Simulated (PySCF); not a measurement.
trichloro(chlorosilyl)silane (Cl4H2Si2), SMILES Cl[SiH2][Si](Cl)(Cl)Cl. Heavy atoms are numbered as in [SiH2:1]([Cl:2])[Si:3]([Cl:4])([Cl:5])[Cl:6]. Hydrogens are named by the atom that carries them.

Geometry: ωB97X-D3(BJ)/def2-SVP. Other conformers were not sampled.

Computed with PBE/def2-TZVP (PySCF).

Atomic charges (e), one atom of each kind:

```
atom        meta-Löwdin  Löwdin    IAO
----------  -----------  ------  -----
Si1 (SiH2)         0.40   -0.16   0.48
Cl2               -0.26     [?]  -0.29
Si3                0.71     [?]   0.79
Cl4               -0.24    0.29  -0.27
H on Si1          -0.06     [?]  -0.09
```

Question: Complete the blanks. (An estimate is asked for; the answer gives what the named calculation found.)

Answer: 
- Cl2, Löwdin: 0.24
- Si3, Löwdin: -0.90
- H on Si1, Löwdin: -0.02

Question: Give the Mayer and Wiberg (Löwdin basis) orders of the bonds. (An estimate is asked for; the answer gives what the named calculation found.)

Answer: 
| bond | Mayer | Wiberg |
|---|---|---|
| Si1–Cl2 | 1.18 | 1.86 |
| Si1–Si3 | 0.89 | 1.09 |
| Si3–Cl4 | 1.21 | 1.89 |
| Si3–Cl5 | 1.21 | 1.89 |
| Si3–Cl6 | 1.20 | 1.88 |
